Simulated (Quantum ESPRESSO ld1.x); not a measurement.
Input (ld1.x (Quantum ESPRESSO 7.5)):

```
 &input
    atom='Fm',
    iswitch=1,
    rel=2,
    dft='PBESOL',
    config='[Ne] 3s2 3p3',
    rel_dist='average',
    verbosity='high',
    lsmall=.true.,
    prefix='ld1',
    max_out_wfc=37,
    file_charge='ld1.rho',
 /
```

Output (excerpt):

```
     Program LD1 v.7.5 starts

     --------------------------- All-electron run ----------------------------

     dirac relativistic calculation

     atomic number is100.00
     dft =PBESOL   lsd =0 sic =0 latt =0  beta=0.20 tr2=1.0E-14
     Exchange-correlation= PBESOL
                           (   1   4  10   8   0   0   0)
     mesh =2153 r(mesh) = 100.56757 a.u. xmin = -8.00 dx = 0.00800
     1 Ry =  13.60569312 eV, c = 137.03599908

     n l j   nl                  e(Ry)          e(Ha)          e(eV)
     Spin orbit split results
     1 0 0.5 1S 1( 2.00)  -11104.311878001   -5552.155939000-151081.8597541
     2 0 0.5 2S 1( 2.00)   -2624.111777491   -1312.055888745 -35702.8595650
     2 1 0.5 2P 1( 2.00)   -2563.603424387   -1281.801712193 -34879.6014813
     2 1 1.5 2P 1( 4.00)   -2124.315032378   -1062.157516189 -28902.7784271
     3 0 0.5 3S 1( 2.00)   -1048.398027884    -524.199013942 -14264.1818381
     3 1 0.5 3P 1( 1.00)   -1026.507204370    -513.253602185 -13966.3420112
     3 1 1.5 3P 1( 2.00)    -906.348308230    -453.174154115 -12331.4969443
     Averaged results
     1 0     1S 1( 2.00)  -11104.311878001   -5552.155939000-151081.8597541
     2 0     2S 1( 2.00)   -2624.111777491   -1312.055888745 -35702.8595650
     2 1     2P 1( 6.00)   -2270.744496381   -1135.372248191 -30895.0527785
     3 0     3S 1( 2.00)   -1048.398027884    -524.199013942 -14264.1818381
     3 1     3P 1( 3.00)    -946.401273610    -473.200636805 -12876.4452999

     final scf error:  3.6E-15 reached in  21 iterations

     Etot =  -49516.394875 Ry,  -24758.197437 Ha, -673704.873225 eV

     Ekin =   68833.570415 Ry,   34416.785207 Ha,  936528.435621 eV
     Encl = -121509.333655 Ry,  -60754.666828 Ha,-1653218.705295 eV
     Eh   =    3648.597849 Ry,    1824.298924 Ha,   49641.702662 eV
     Exc  =    -489.229483 Ry,    -244.614742 Ha,   -6656.306213 eV

     normalization and overlap integrals

     s(1S/1S) =  1.000000  <r> =   0.0120  <r2> =    0.0002  r(max) =   0.0069
     LC norm =  0.84387182 + SC norm =  0.15612818 =  1.00000000
     s(2S/2S) =  1.000000  <r> =   0.0489  <r2> =    0.0029  r(max) =   0.0419
     LC norm =  0.96197948 + SC norm =  0.03802052 =  1.00000000
     s(2P/2P) =  1.000000  <r> =   0.0391  <r2> =    0.0020  r(max) =   0.0302
     LC norm =  0.96201837 + SC norm =  0.03798163 =  1.00000000
     s(2P/2P) =  1.000000  <r> =   0.0502  <r2> =    0.0031  r(max) =   0.0393
     LC norm =  0.96886532 + SC norm =  0.03113468 =  1.00000000
     s(3S/3S) =  1.000000  <r> =   0.1215  <r2> =    0.0170  r(max) =   0.1157
     LC norm =  0.98510813 + SC norm =  0.01489187 =  1.00000000
     s(3P/3P) =  1.000000  <r> =   0.1127  <r2> =    0.0149  r(max) =   0.1068
     LC norm =  0.98523073 + SC norm =  0.01476927 =  1.00000000
     s(3P/3P) =  1.000000  <r> =   0.1294  <r2> =    0.0195  r(max) =   0.1233
     LC norm =  0.98708468 + SC norm =  0.01291532 =  1.00000000

     LC charge = 14.34081698 + SC charge =  0.65918302 = 15.00000000

     ------------------------ End of All-electron run ------------------------
```

Run on one thread of a shared host, so times are rough (Intel(R) Xeon(R) Processor @ 2.60GHz): 0.55 s of CPU time, 0.56 s wall, 21 iterations on 2153 mesh points.
